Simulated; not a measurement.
A set of 12 reactions (hydrolysis), with CCSD(T)/CBS values in kJ/mol:

```tsv
reaction	ΔE
`[NH2][Zr]([F])([F])[F]` + H₂O → `[NH2][Zr]([OH])([F])[F]` + H–F	43.0
`OB(F)[SiH2]S` + H₂O → `O[SiH2]B(O)F` + H₂S	-21.3
`BB[SiH2]O` + H₂O → `BBO` + `O[SiH3]`	-107.2
`N[SiH2][SiH](F)Br` + H₂O → `N[SiH2][SiH](O)F` + HBr	1.5
`CSBO[SiH3]` + H₂O → `CSBO` + `O[SiH3]`	7.5
`C#C[SiH2][AlH2]` + H₂O → `O[SiH2][AlH2]` + `C#C`	-34.6
`[F][GeH2][CH2][SiH3]` + H₂O → `[OH][GeH2][CH2][SiH3]` + H–F	34.2
`[CH3][SbH][NH2]` + H₂O → `[NH2][SbH][OH]` + CH₄	-40.1
`N[AsH]S` + H₂O → `N[AsH]O` + H₂S	25.0
`C#C[SiH2]C=O` + H₂O → `C#C[SiH2]O` + `C=O`	-109.1
`[CH3][W](=[O])(=[O])[F]` + H₂O → `[O]=[W](=[O])([OH])[F]` + CH₄	-101.1
`[NH2][Zr]([F])([F])[F]` + H₂O → `[OH][Zr]([F])([F])[F]` + NH₃	-69.9
```

Calculated with an electronic-structure code (gas phase, PBE0-D4/def2-TZVP geometries, no zero-point term in ΔE). CBS: MP2 limit from def2 TZ/QZ plus the TZ coupled-cluster correction, frozen cores. This one scheme is used for every species. Functionals use def2-TZVPP. B3LYP here is the variant with VWN-RPA as its local correlation; programs differ in this. def2 core potentials past Kr. For As, Br, Ge, Sb, W, Zr outer-core shells are correlated without core-valence functions, which leaves a few kJ/mol of doubt a bond. Scalar relativity is left out up to krypton. One conformer a species, not always the lowest. Close contacts that the SMILES don't draw, and that count in the energies: H···B 1.34 Å in `BB[SiH2]O`.

Q: Give the mean, mean absolute and largest difference (level minus CCSD(T)/CBS, kJ/mol) for: ωB97X-V, ωB97M-V, B2PLYP, PBE, B3LYP, HF/def2-TZVPP, SCS-MP2/def2-TZVPP, CCSD/def2-TZVPP, CCSD(T)/def2-TZVPP, HF/def2-QZVPP, MP2/def2-QZVPP, SCS-MP2/def2-QZVPP, HF/CBS(def2), MP2/CBS(def2). (Best estimate.)

A: Computed: 
| level | mean | mean absolute | largest |
| --- | --- | --- | --- |
| ωB97X-V | -5.6 | 7.8 | -19.2 |
| ωB97M-V | -3.6 | 5.3 | -9.8 |
| B2PLYP | -7.3 | 9.0 | -24.4 |
| PBE | 2.0 | 7.8 | 21.8 |
| B3LYP | -8.3 | 11.2 | -31.9 |
| HF/def2-TZVPP | -18.1 | 21.0 | -109.7 |
| SCS-MP2/def2-TZVPP | -6.5 | 6.6 | -24.7 |
| CCSD/def2-TZVPP | -5.6 | 6.1 | -25.6 |
| CCSD(T)/def2-TZVPP | -3.5 | 3.9 | -10.6 |
| HF/def2-QZVPP | -18.0 | 21.4 | -109.1 |
| MP2/def2-QZVPP | -0.1 | 2.2 | 5.9 |
| SCS-MP2/def2-QZVPP | -4.7 | 5.0 | -19.0 |
| HF/CBS(def2) | -18.0 | 21.5 | -109.0 |
| MP2/CBS(def2) | 1.3 | 3.2 | 10.2 |

The largest T1 diagnostic in the set is 0.023, for `[CH3][W](=[O])(=[O])[F]` (customary mark 0.02).

CCSD(T)/CBS is a level of theory with its own doubt, and the functionals carry their triple-zeta basis error, so these figures describe this set and don't rank the functionals.

Wall times of runs on species here (2 to 12 atoms): PBE0-D4/def2-TZVPP single point (32 runs), 0.15 to 6.5 s each on 2 to 4 threads; B97M-V/def2-TZVPP single point (27 runs), 0.45 to 23 s each on 2 to 4 threads; CCSD(T)/def2-QZVPP single point (8 runs), 0.75 to 10 s each on 2 threads; MP2/def2-QZVPP single point (24 runs), 4.3 to 40 s each on 2 to 4 threads; PBE0-D4/def2-TZVP relaxation (32 runs), 0.6 s to 2.5 min each on 2 to 4 threads; PBE0-D4/def2-TZVP vibrational analysis (27 runs), 0.8 s to 4.1 min each on 2 to 4 threads. They ran on various AMD EPYC, Arm Neoverse and Intel Xeon processors (where recorded). Some hosts were shared, and the program was a development build.
